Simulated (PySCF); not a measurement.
# Highest orbital energy against ionisation energy along the halogens

Calculated with PySCF 2.14, no spin-orbit coupling. Each cell gives −ε(HOMO) / ΔSCF in eV; NIST values include spin-orbit coupling, (s) semi-empirical, (t) theoretical.

```
                                                                                      species              UHF              LDA              PBE             PBE0           r2SCAN  NIST (lowest levels)
     F²⁺ (aug-cc-pVTZ with one added diffuse shell each of s, p, d, f type, non-relativistic)  63.856 / 62.243  51.585 / 63.156  51.560 / 62.833  54.809 / 62.913  52.799 / 63.157            62.708 (s)
Cl²⁺ (aug-cc-pV(T+d)Z with one added diffuse shell each of s, p, d, f type, non-relativistic)  39.694 / 38.963  33.037 / 39.668  33.104 / 39.585  34.961 / 39.667  33.767 / 39.833       39.8 ± 0.11 (s)
   Br²⁺ (aug-cc-pVTZ-PP with one added diffuse shell each of s, d, f type with ECP10MDF, ECP)  35.192 / 34.637  29.366 / 35.186  29.348 / 35.018  31.020 / 35.152  29.993 / 35.395        34.871 ± 0.019
       I²⁺ (aug-cc-pVTZ-PP with one added diffuse shell each of d, f type with ECP28MDF, ECP)  30.306 / 29.855  25.533 / 30.485  25.464 / 30.281  26.888 / 30.399  25.991 / 30.571         29.57 ± 0.025
      At²⁺ (aug-cc-pVTZ-PP with one added diffuse shell each of d, f type with ECP60MDF, ECP)  28.644 / 28.232  24.168 / 28.852  24.067 / 28.626  25.418 / 28.743  24.569 / 28.881      26.58 ± 0.05 (s)
```

Question: How far is −ε(HOMO) from ΔSCF on average for each method, and why?

Answer: UHF 0.75 eV; LDA -6.73 eV; PBE -6.56 eV; PBE0 -4.76 eV; r2SCAN -6.14 eV. Hartree-Fock orbital energies lack relaxation and so exceed the ΔSCF value; semilocal functionals have convex E(N) from self-interaction, so their HOMO lies far too high; exact exchange moves hybrids part of the way back.
